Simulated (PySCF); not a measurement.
C3H11AlClN.
SMILES with atom numbers: `[CH3:1][N+:2]([CH3:3])([CH3:4])[AlH2-:5][Cl:6]` (hydrogens: H7, H8, H9 on C1; H10, H11, H12 on C3; H13, H14, H15 on C4; H16, H17 on Al5)

Method used: PySCF 2.14.0, PBE0-D3(BJ)/def2-SVP geometry optimisation, gas phase.

Some entries are withheld. Bonds in one row agree within 0.01 Å.

```json
{"coordinate": "C1–N2, N2–C3, N2–C4", "value": "?"}
{"coordinate": "N2–Al5", "value": "?"}
{"coordinate": "Al5–Cl6", "value": "?"}
{"coordinate": "C1–H7 and 8 like bonds", "value": "1.100 Å"}
{"coordinate": "Al5–H16, Al5–H17", "value": "1.597 Å"}
{"coordinate": "C1–N2–C3", "value": "?"}
{"coordinate": "C1–N2–Al5", "value": "?"}
{"coordinate": "C3–N2–C4", "value": "?"}
{"coordinate": "C3–N2–Al5", "value": "?"}
{"coordinate": "N2–Al5–Cl6", "value": "99.3°"}
```

Task: Estimate the withheld lengths and angles.

Result: 
- C1–N2, N2–C3, N2–C4 = 1.469 Å, drawn single (ends: N-methyl carbon; nitrogen bonded to Al and 3 C); equal to the sum of covalent radii, 1.47 Å.
- N2–Al5 = 2.058 Å, drawn single (ends: nitrogen bonded to Al and 3 C; aluminium bonded to Cl, N and 2 H); 0.14 Å above the sum of covalent radii, 1.92 Å.
- Al5–Cl6 = 2.163 Å, drawn single (ends: aluminium bonded to Cl, N and 2 H; chlorine bonded to Al); 0.07 Å below the sum of covalent radii, 2.23 Å.
- C1–N2–C3 = 110.6°, at the nitrogen bonded to Al and 3 C; the outer atoms are 2.416 Å apart.
- C1–N2–Al5 = 107.0°, at the nitrogen bonded to Al and 3 C; the outer atoms are 2.856 Å apart.
- C3–N2–C4 = 110.3°, at the nitrogen bonded to Al and 3 C; the outer atoms are 2.414 Å apart.
- C3–N2–Al5 = 109.0°, at the nitrogen bonded to Al and 3 C; the outer atoms are 2.893 Å apart.

Radii are Cordero's, carbon taken as 0.76, 0.73 or 0.69 Å for four, three, and two or fewer neighbours.

PBE0-D3(BJ)/def2-SVP frequencies: not computed here.

The values belong to the conformer `[CH3:1][N+:2]([CH3:3])([CH3:4])[AlH2-:5][Cl:6]`: C1–N2–Al5–Cl6 179°.

Cost: the PBE0-D3(BJ)/def2-SVP geometry optimisation behind this (17 atoms in its input) took 72 s on one thread (processor not recorded).
